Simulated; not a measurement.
Question: All-electron atom: Fm2+ in [Rn] 5f12. Method: Dirac Kohn-Sham, revPBE, spin-unpolarised, spherical densities, finite nucleus; open shells fill j = l - 1/2 first; Fermi nuclear charge, rms radius 5.89 fm (estimated from 0.836 A^(1/3) + 0.57 fm); computed with a radial shooting solver on a logarithmic mesh with Libxc functionals. Some entries of the table are withheld. Estimate them.

orbital,occ.,eigenvalue (eV),<1/r> (bohr^-1),r(max) (bohr)
1s1/2,2,-142154.0,143.4,0.006922
2s1/2,2,-27440.51,(1),0.04254
2p1/2,2,-26579.29,37.10,0.02952
2p3/2,4,-20733.35,25.12,0.03955
3s1/2,2,-7115.110,13.32,0.1207
3p1/2,2,-6711.761,(2),0.1110
3p3/2,4,-5335.631,(3),0.1307
3d3/2,4,-4700.174,9.977,0.09983
3d5/2,6,-4435.734,9.396,0.1049
4s1/2,2,-1906.287,5.717,0.2676
4p1/2,2,-1717.822,5.613,0.2626
4p3/2,4,-1344.283,4.525,0.2998
4d3/2,4,-1046.541,4.352,0.2864
4d5/2,6,-980.2109,4.147,0.2967
4f5/2,6,-587.8709,3.909,0.2476
4f7/2,8,-569.4490,3.832,0.2520
5s1/2,2,-447.5991,2.594,0.5445
5p1/2,2,-369.5987,2.484,0.5552
5p3/2,4,-273.0162,2.066,0.6293
5d3/2,4,-158.7854,1.846,0.6660
5d5/2,6,-144.5114,1.763,0.6892
6s1/2,2,-74.0254,1.073,1.144
6p1/2,2,-50.9158,0.9509,1.240
6p3/2,4,-36.2240,0.7687,1.460
5f5/2,6,-20.4155,1.232,0.8180
5f7/2,6,-18.4522,1.190,0.8358

Answer: 
(1) 2s1/2 <1/r> (bohr^-1): 37.03
(2) 3p1/2 <1/r> (bohr^-1): 13.26
(3) 3p3/2 <1/r> (bohr^-1): 10.07

The run behind this took 0.16 s on one thread (processor not recorded).
